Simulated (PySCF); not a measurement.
This PySCF input asks for the NMR shieldings of `CCCS[SiH]1CCC1`, C6H14SSi; the geometry comes from GFN2-xTB.

```python
import basis_set_exchange as bse
import numpy as np
from pyscf import gto, dft
from pyscf.prop import nmr

atoms = """
C    -3.190792   -0.275923    1.026731
C    -2.376595   -0.311860   -0.259113
C    -1.659255    1.001422   -0.523854
S    -0.462205    1.461135    0.783591
Si    0.991604   -0.101676    0.559538
C     1.714742   -0.417832   -1.179096
C     3.138447   -0.272021   -0.609344
C     2.821345    0.384331    0.746980
H    -3.962486    0.488193    0.965967
H    -2.547406   -0.044348    1.872315
H    -3.667420   -1.236806    1.202986
H    -1.642514   -1.120214   -0.210967
H    -3.037526   -0.510570   -1.107407
H    -2.368460    1.828023   -0.546902
H    -1.117178    0.969065   -1.468411
H     0.565352   -1.297594    1.290926
H     1.524750   -1.373222   -1.661033
H     1.492895    0.365942   -1.901950
H     3.588921   -1.252075   -0.460198
H     3.804668    0.315740   -1.239317
H     3.373612   -0.036733    1.581532
H     3.005093    1.456408    0.735391
"""
names = dict.fromkeys(["C", "S", "Si", "H"], "pcSseg-1")
basis = {el: gto.basis.parse(bse.get_basis(n, elements=[el], fmt="nwchem")) for el, n in names.items()}
mol = gto.M(atom=atoms, basis=basis, charge=0, verbose=0)
mf = dft.RKS(mol, xc="PBE0")
mf.grids.level = 2
mf.grids.alignment = dft.numint.BLKSIZE   # the property module wants whole blocks of grid points
mf.conv_tol = 1e-9
mf.kernel()

calc = nmr.RKS(mf)   # GIAO
C = mf.mo_coeff
Co = C[:, mf.mo_occ > 0]
resp = mf.gen_response(singlet=True, hermi=2)
def vind(x):   # induced exchange potential for any number of trial vectors
    d = np.einsum("pi,xij,qj->xpq", C, 2 * x.reshape(-1, C.shape[1], Co.shape[1]), Co, optimize=True)
    return np.einsum("xpq,pi,qj->xij", resp(d - d.transpose(0, 2, 1)), C, Co, optimize=True).ravel()
mo1, _ = nmr.rhf.solve_mo1(calc, with_cphf=vind)
sigma = calc.kernel(mo1)
for i, s in enumerate(sigma):   # ppm
    print("%2d %-2s %9.2f" % (i, mol.atom_pure_symbol(i), np.trace(s) / 3))
```

Task: What does it print?

Result: 
```
 0 C     173.65
 1 C     158.81
 2 C     150.83
 3 S     655.89
 4 Si    342.95
 5 C     169.48
 6 C     167.21
 7 C     169.58
 8 H      31.19
 9 H      29.61
10 H      30.71
11 H      30.61
12 H      30.11
13 H      29.39
14 H      28.70
15 H      25.98
16 H      30.28
17 H      30.01
18 H      29.50
19 H      29.40
20 H      30.19
21 H      29.92
```

These numbers come from an equivalent density-fitted implementation of the same equations, which agrees with the script to about 0.01 ppm for H and up to a few tenths of a ppm for heavy atoms, so last digits may differ.

Task: Turn these shieldings into chemical shifts. Shifts are taken against calculated references (same method and geometry level): ¹³C (186.93 ppm), ²⁹Si (349.16 ppm), ¹H (31.72 ppm) vs TMS; ³³S (503.73 ppm) vs CS2.

Result: Averaging equivalent atoms: C 2: 36.1; C 1: 28.1; C 6: 19.7; C 5/7: 17.4; C 0: 13.3; S 3: -152; Si 4: 6.2; H 15: 5.74; H 13/14: 2.67; H 19: 2.32; H 18: 2.21; H 17/21: 1.75; H 16/20: 1.48; H 11/12: 1.36; H 8/9/10: 1.21 ppm. 

Size and cost of the density-fitted run: 220 basis functions, 78 s wall time on 1 thread of an Intel Xeon Platinum 8488C, shared host; peak memory 1.1 GiB.
